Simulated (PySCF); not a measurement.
The PySCF input:
```python
from pyscf import gto, scf, mp

mol = gto.M(
    atom='''
C    -1.35694313   -0.34695005   -0.01470161
O    -0.11621097   -0.92096213   -0.20521993
C     1.01595326    0.07657087   -0.15725667
O     0.77579441    1.25696160    0.28556146
H    -1.96902920   -0.39407010   -0.93383438
H    -1.90675889   -0.86419747    0.79042516
H    -1.21390419    0.70871758    0.26674643
H     1.85896390   -0.51617084    0.26568012
''',
    basis='pcseg-1',
    charge=-1,
    spin=1,
    verbose=4,
)

mf = scf.UHF(mol)
mf.kernel()

pt = mp.MP2(mf, frozen=4)
pt.kernel()
print('E(MP2) = %.10f' % pt.e_tot)
mf.analyze()
```

Task: What is the computed number of basis functions (PySCF with MP2/pcseg-1)?

Result: 76

Task: Give the SCF-reference HOMO energy at the level MP2/pcseg-1.

Result: -1.26 eV

Task: What total energy does MP2/pcseg-1 give?

Result: -228.2869 Eh

Task: Estimate the SCF-reference <S^2> that MP2/pcseg-1 returns for this input.

Result: 0.762

Task: Predict the MP2 correlation energy from MP2/pcseg-1.

Result: -0.6464 Eh

Task: What nuclear repulsion energy does MP2/pcseg-1 give?

Result: 118.3957 Eh

These values belong to the state on which the SCF converged, which isn't shown to be the lowest.
